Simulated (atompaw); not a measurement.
# Pseudopotential generation for palladium: PAW (atompaw), LDA (PW92), scalar-relativistic.

atompaw 4.2.0.5 was run on this input:

```
Pd 46
LDA-PW scalarrelativistic loggrid 1500 logderivrange -2 5 176
5 5 4 0 0 0
5 0 0
5 1 0
0 0 0
c
c
c
c
v
c
c
c
v
c
v
2
3.00 2.35 2.85 2.35
y
0.4
n
y
2.9
n
y
0.5
n
custom rrkj gramschmidtortho besselshape
bessel
3.00
3.00
3.00
3.00
2.10
2.10
PWSCFOUT
UPFDX 0.0125d0 UPFXMIN -7.d0 UPFZMESH 46.d0
END
```

Command:

```bash
atompaw < Pd.input > Pd.log
```

Resulting log (summary file):

```
Completed calculations for Pd (AE)

 Exchange-correlation type: LDA, Perdew-Wang correlation

 Radial integration grid is logarithmic
 r0 =   1.8796965E-04 h =   8.6466038E-03   n =      1500 rmax =   8.0000000E+01

 Scalar relativistic calculation

 AEatom converged in  34 iterations
   nz     =  46.00
   delta  =       3.952471929171E-15

 All Electron Orbital energies:
  n  l      occupancy      energy
  1  0      2.0000000E+00 -1.7739460E+03
  2  0      2.0000000E+00 -2.5906233E+02
  3  0      2.0000000E+00 -4.6668679E+01
  4  0      2.0000000E+00 -6.2793657E+00
  5  0      0.0000000E+00 -2.6540488E-01
  2  1      6.0000000E+00 -2.3242044E+02
  3  1      6.0000000E+00 -3.7911381E+01
  4  1      6.0000000E+00 -3.7749569E+00
  5  1      0.0000000E+00 -2.6163929E-02
  3  2      1.0000000E+01 -2.3956550E+01
  4  2      1.0000000E+01 -3.1668885E-01

 Total energy
   Total                    :   -10082.26589041905208

 ---
 Completed calculations for Pd (SC)

 Exchange-correlation type: LDA, Perdew-Wang correlation

 Radial integration grid is logarithmic
 r0 =   1.8796965E-04 h =   8.6466038E-03   n =      1500 rmax =   8.0000000E+01

 Scalar relativistic calculation

 SCatom converged in   4 iterations
   nz     =  46.00
   delta  =       5.453561666880E-16

 Valence Electron Orbital energies:
  n  l      occupancy      energy
   5  0      0.0000000E+00 -2.6540488E-01
   5  1      0.0000000E+00 -2.6163929E-02
   4  2      1.0000000E+01 -3.1668884E-01

 Total energy
   Total                    :   -10082.26589039205828
   Valence                  :     -321.24175568607973

 PAW parameters:
       lmax =            2
         rc =    3.0189343219928033
        irc =         1121
   rc_shape =    2.3697440044181373
    rc_vloc =    2.8662970136003296
    rc_core =    2.3697440044181373
   Vloc: truncated form - Vps(r)=A.sin(qr)/r for r<rc
   Projector type: RRKJ pseudization + Gram-Schmidt ortho.
   Bessel compensation charge shape zeroed at   2.3697E+00

 Number of basis functions     6
 No.   n  nodes  l      Energy         Cp coeff         Occ
  1    5    4    0   -0.2654049E+00  0.1000000E+01  0.0000000E+00
  2  999    5    0    0.4000000E+00  0.3206734E-01  0.0000000E+00
  3    5    3    1   -0.2616393E-01  0.1000000E+01  0.0000000E+00
  4  999    4    1    0.2900000E+01  0.4358350E+00  0.0000000E+00
  5    4    1    2   -0.3166888E+00  0.1000000E+01  0.1000000E+02
  6  999    2    2    0.5000000E+00  0.1105929E+00  0.0000000E+00

 Eigenvalues of overlap operator (in the basis of projectors):
    1        1.23378628E-01
    2        3.88194097E-01
    3        9.89089285E-01
    4        1.64119143E+00
    5        5.42774615E+00
    6        8.02747940E+00

 Orbital leakage outside PAW augmentation regions
   orb  is_core?  %out_of_sphere
   1 0    T           0.00
   2 0    T           0.00
   3 0    T           0.00
   4 0    T           0.01
   5 0    F          53.68
   2 1    T           0.00
   3 1    T           0.00
   4 1    T           0.05
   5 1    F          87.76
   3 2    T           0.00
   4 2    F           6.38

 Summary of PAW energies
   Total valence energy     :   -321.24175809539952
   Smooth energy            :     34.48395625674420
   One center               :   -355.72571435214371
   Smooth kinetic           :     23.84671950916150
   Vloc energy              :      9.03029634740466
   Smooth exch-corr         :     -5.81384536459712
   One-center xc            :   -272.38200938268670
```

The run took about 7.2 s on one core of a shared server CPU.
